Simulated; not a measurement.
Basis sets compared for `Cc1cc(-c2sc(-c3sc(N(C)C)cc3C)cc2C)sc1C#N`. Total charge 0; singlet. Geometry r2SCAN-D4/def2-SVP. The program on 2 threads of AMD EPYC 7R13 on a shared host and a share (18 GiB) of an NVIDIA H100 80GB HBM3; times are rough, and most runs start from earlier orbitals.

Cartesian coordinates in Å:
```
C -2.6529 -2.0982 -5.8017
C -1.3603 -1.8123 -5.1044
C -1.2499 -1.3149 -3.7875
C 0.0598 -1.1257 -3.3427
C 0.4832 -0.6447 -2.0577
S -0.7436 -0.2683 -0.8639
C 0.4433 0.2119 0.3247
C 0.0903 0.6581 1.6398
S 1.3957 1.0126 2.7700
C 0.2691 1.4578 4.0278
N 0.7195 1.8947 5.2429
C -0.2595 2.0740 6.2944
C 2.1075 1.6992 5.6008
C -1.0431 1.3119 3.5894
C -1.1499 0.8711 2.2448
C -2.4715 0.6554 1.5717
C 1.7222 0.0714 -0.2128
C 1.7630 -0.4076 -1.5408
C 3.0432 -0.6227 -2.2886
S 1.1900 -1.5832 -4.5949
C -0.1057 -2.0111 -5.6832
C 0.1731 -2.4937 -6.9760
N 0.3968 -2.8964 -8.0515
H -3.2247 -2.8719 -5.2638
H -3.2843 -1.1961 -5.8425
H -2.4854 -2.4486 -6.8297
H -2.1167 -1.0913 -3.1607
H -0.7171 1.1178 6.6187
H -1.0671 2.7415 5.9532
H 0.2248 2.5449 7.1602
H 2.3313 2.2698 6.5121
H 2.3614 0.6346 5.7761
H 2.7619 2.0785 4.7987
H -1.9134 1.5125 4.2148
H -2.6117 -0.3981 1.2759
H -3.2965 0.9303 2.2443
H -2.5658 1.2597 0.6539
H 2.6242 0.3184 0.3525
H 3.1733 -1.6782 -2.5812
H 3.9042 -0.3371 -1.6680
H 3.0812 -0.0259 -3.2153
```

Single mean-field runs in def2-SVP, def2-TZVP are fitted with def2-universal-jkfit.

Binding counts from free atoms (C triplet, S triplet, N quartet, H doublet) in the same basis, without a counterpoise term.

```csv
level,functions,energy (Eh),HOMO (eV),LUMO (eV),binding per atom (eV),wall time
PBE-D4/def2-SVP,424,-1998.4009,-4.25,-2.40,5.02,10 s
PBE0-D4/def2-SVP,424,-1998.5584,-5.07,-1.90,4.90,7 s
```

Task: Estimate the rows for PBE-D4/def2-TZVP (with forces), PBE0-D4/def2-TZVP (with forces).

Result: 
| level | functions | energy (Eh) | HOMO (eV) | LUMO (eV) | binding per atom (eV) | wall time |
| --- | --- | --- | --- | --- | --- | --- |
| PBE-D4/def2-TZVP (with forces) | 839 | -1999.6785 | -4.34 | -2.52 | 4.96 | 16 s |
| PBE0-D4/def2-TZVP (with forces) | 839 | -1999.8230 | -5.09 | -1.96 | 4.84 | 10 s |
